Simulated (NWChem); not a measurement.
System meant: AlH4SCl; SMILES of its parts S.[AlH2][Cl]

Input file for NWChem:

```
start job
memory heap 200 mb stack 900 mb global 1100 mb
geometry units angstroms noautosym nocenter noautoz
  Al    -1.065640    -0.278980     0.001889
  H     -1.777816    -0.041330     1.412425
  H     -1.782427    -0.043400    -1.406640
  Cl     0.584336    -1.668088     0.000204
  S      0.355477     1.877123    -0.002075
  H      1.202666     1.446678     0.976911
  H      1.199132     1.445445    -0.983571
end
basis spherical
  * library def2-svp
end
dft
  xc xtpss03 ctpss03
  iterations 150
end
property
  shielding 5 1 2 4 5 6
end
task dft property
```

End of the output:

```
 Vector   28  Occ=0.000000D+00  E=-6.530357D-03
              MO Center= -1.1D+00, -4.1D-01,  2.0D-03, r^2= 5.0D+00
   Bfn.  Coefficient  Atom+Function         Bfn.  Coefficient  Atom+Function
  ----- ------------  ---------------      ----- ------------  ---------------
    12      0.746113  1 Al py                57      0.480924  5 S  px
    11      0.470674  1 Al px                 4     -0.326085  1 Al s
    66     -0.327047  6 H  s                 71     -0.327093  7 H  s
     9      0.314348  1 Al py                 3      0.209576  1 Al s
     8      0.200843  1 Al px                39     -0.187395  4 Cl px

 center of mass
 --------------
 x =   0.03624537 y =  -0.05813767 z =  -0.00017598

 moments of inertia (a.u.)
 ------------------
         793.224208363439           3.639966906415           0.292652305224
           3.639966906415         220.763006875964           0.559678377044
           0.292652305224           0.559678377044         971.550735872323

     Multipole analysis of the density
     ---------------------------------

     L   x y z        total         alpha         beta         nuclear
     -   - - -        -----         -----         ----         -------
     0   0 0 0     -0.000000    -25.000000    -25.000000     50.000000

     1   1 0 0      0.785388     -0.183275     -0.183275      1.151937
     1   0 1 0      1.289382     -0.165175     -0.165175      1.619731
     1   0 0 1     -0.002374      0.004529      0.004529     -0.011433

     2   2 0 0    -30.441352    -72.020416    -72.020416    113.599479
     2   1 1 0      3.296152     -1.199602     -1.199602      5.695357
     2   1 0 1     -0.003868      0.077124      0.077124     -0.158115
     2   0 2 0    -30.977676   -209.893685   -209.893685    388.809694
     2   0 1 1     -0.006325      0.140940      0.140940     -0.288206
     2   0 0 2    -31.206582    -26.129831    -26.129831     21.053079

          -----------------------------------------
          Chemical Shielding Tensors (GIAO, in ppm)
          -----------------------------------------

 ------------------------------------------------------------------------
  xtpss03: d2 not coded                    0
 ------------------------------------------------------------------------
 ------------------------------------------------------------------------
  current input line :
    22: task dft property
 ------------------------------------------------------------------------
 ------------------------------------------------------------------------
 This error has not yet been assigned to a category
 ------------------------------------------------------------------------
 For more information see the NWChem manual at https://nwchemgit.github.io

0: xtpss03: d2 not coded:Received an Error in Communication
```

Question: Can this run be used? If not, why, and what is the fix?

Answer: The program stopped with an error. Cause: this functional's second derivatives, which shieldings need, aren't coded here; the fix takes a hybrid GGA instead. This input runs:
```
start job
memory heap 200 mb stack 900 mb global 1100 mb
geometry units angstroms noautosym nocenter noautoz
  Al    -1.065640    -0.278980     0.001889
  H     -1.777816    -0.041330     1.412425
  H     -1.782427    -0.043400    -1.406640
  Cl     0.584336    -1.668088     0.000204
  S      0.355477     1.877123    -0.002075
  H      1.202666     1.446678     0.976911
  H      1.199132     1.445445    -0.983571
end
basis spherical
  Al library def2-svp
  H library def2-svp
  Cl library def2-svp
  S library def2-svp
end
dft
  xc pbe0
  iterations 150
end
property
  shielding 5 1 2 4 5 6
end
task dft property
```
It converges to -1102.53337 Ha (PBE0/def2-SVP, GIAO).
